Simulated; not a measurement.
Reaction (cleavage of the Si–Al bond): `[CH3][Al]([SiH3])[Cl]` + `[OH][In]([OH])[OH]` → `[OH][In]([OH])[O][SiH3]` + `[CH3][AlH][Cl]`

Gas-phase electronic energies from the program, PBE0-D4/def2-TZVP geometries. CBS: MP2 limit from def2 TZ/QZ plus the TZ coupled-cluster correction, frozen cores. DFT in def2-TZVPP. B3LYP here is the variant with VWN-RPA as its local correlation; programs differ in this. def2 core potentials past Kr. For In outer-core shells are correlated without core-valence functions, which leaves a few kJ/mol of doubt a bond. Each species was taken in one conformer, which may not be the lowest.

```
             level  ΔE (kJ/mol)  difference from CCSD(T)/CBS
         r2SCAN-D4        -85.3                          7.8
            B97M-V        -99.5                         -6.4
          PBE-QIDH        -88.6                          4.5
             B3LYP        -88.8                          4.3
     HF/def2-TZVPP       -119.7                        -26.6
SCS-MP2/def2-TZVPP       -104.9                        -11.8
CCSD(T)/def2-TZVPP        -92.2                          0.9
     HF/def2-QZVPP       -122.5                        -29.4
    MP2/def2-QZVPP       -102.0                         -8.9
     MP2/CBS(def2)       -101.4                         -8.3
       CCSD(T)/CBS        -93.1                            0
```

Largest T1 diagnostic among the species: 0.017.

Leaving LDA and LC-ωPBE aside and taking each functional with its dispersion term where it has one, the values, not all of them listed here, spread over 40.5 kJ/mol, from BHLYP-D4 to PBE-D4. LDA lies −3.9 kJ/mol from PBE without D4. From BLYP to BHLYP (50 % exact exchange), in def2-TZVPP and without D4, ΔE moves by −22.0 kJ/mol. In def2-TZVPP, CCSD(T) changes the Hartree–Fock value by +27.4 kJ/mol (the triples alone add +3.3 kJ/mol) and MP2 changes it by +19.1 kJ/mol.

CCSD(T)/CBS has its own doubt, a few kJ/mol and more with outer-core shells, so smaller differences from it don't rank the levels.

Wall times of runs on species here (7 to 10 atoms): PBE-D4/def2-TZVPP single point (4 runs), 1.6 to 2.9 s each; PBE0-D4/def2-TZVPP single point (4 runs), 1.9 to 4 s each; r2SCAN-D4/def2-TZVPP single point (4 runs), 2.5 to 5.5 s each; MP2/def2-QZVPP single point (3 runs), 11 to 23 s each; PBE0-D4/def2-TZVP relaxation (4 runs), 8 s to 1.7 min each; PBE0-D4/def2-TZVP vibrational analysis (4 runs), 58 s to 4.6 min each. They ran on 2 to 4 threads of Arm Neoverse V1 (where recorded). Some hosts were shared with other jobs. The program was a development build.
